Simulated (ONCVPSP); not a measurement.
**Logarithmic derivatives: technetium (Tc), ONCV**

| Quantity | Value |
| --- | --- |
| Element | technetium (Tc) |
| Generator | ONCVPSP 4.0.1 |
| Type | optimised norm-conserving Vanderbilt (ONCV) |
| Functional | LDA (Perdew-Wang 92) |
| Relativity | scalar-relativistic |
| Frozen core | [Kr] |
| Valence charge | 7 |
| Reference configuration | 4d5 5s1.75 5p0.25 |
| Partial waves | 5s: rc 2.85 bohr, ncon 3, nbas 7, qcut 2.5 1/bohr, 1 projector; 5p: rc 2.90 bohr, ncon 4, nbas 8, qcut 2.6 1/bohr, 2 projectors, debl 2.9 Ha; 4d: rc 1.65 bohr, ncon 3, nbas 7, qcut 6.2 1/bohr, 2 projectors, debl 1.1 Ha |
| Local potential | polynomial inside 1.40 bohr (lpopt 5, dvloc0 6 Ha) |
| Core correction | Teter function, fcfact 5.75, rcfact 1.55 |

The phase is arctan(r·R′/R) of the radial function R(r), unwrapped; energies in Ha, scanned from -2 to 5 Ha. A pole is an energy at which the radial function vanishes at the test radius. The pseudo phase is shifted by a multiple of π to meet the all-electron one at the reference energy, and phase errors are pseudo minus all-electron; the curves can meet again beyond the range given. Levels narrower than the energy grid can be missing from the lists of poles.

```csv
channel,radius (bohr),reference energy (Ha),"poles, all-electron","poles, pseudo",unbroken range about the reference energy with phases within 0.05 rad,phase error 1 Ha above the reference energy (rad)
s,2.89,-0.20,"0.66, 4.33","-0.43, 0.66, 3.18",-0.4 to 1.3,-0.002
p,2.95,-0.06,"-1.67, 1.10, 4.70","1.05, 3.35",-1.5 to 2.1,-0.012
d,1.68,-0.26,1.11,1.11,the whole range,-0.000
```

Note: ghosts flagged at negative energy: s at -11.8 eV; GHOST(+) flagged for p at 91.9 eV. A true bound ghost makes a file unfit for plane-wave use.

Phases in the d channel:

| E (Ha) | all-electron | pseudo |
| --- | --- | --- |
| -1.98 | 0.998 | 0.998 |
| -1.62 | 0.838 | 0.838 |
| -1.26 | 0.535 | 0.535 |
| -0.90 | -0.043 | -0.043 |
| -0.54 | -0.716 | -0.717 |
| -0.18 | -1.116 | -1.116 |
| 0.18 | -1.323 | -1.324 |
| 0.54 | -1.447 | -1.447 |
| 0.90 | -1.531 | -1.531 |
| 1.26 | -1.597 | -1.597 |
| 1.62 | -1.655 | -1.655 |
| 1.98 | -1.712 | -1.712 |
| 2.34 | -1.774 | -1.774 |
| 2.70 | -1.850 | -1.849 |
| 3.06 | -1.954 | -1.954 |
| 3.42 | -2.120 | -2.117 |
| 3.78 | -2.421 | -2.413 |
| 4.14 | -2.983 | -2.965 |
| 4.50 | -3.648 | -3.627 |
| 4.86 | -4.053 | -4.038 |

The ONCVPSP run behind this took 3.5 s on one thread (processor not recorded).
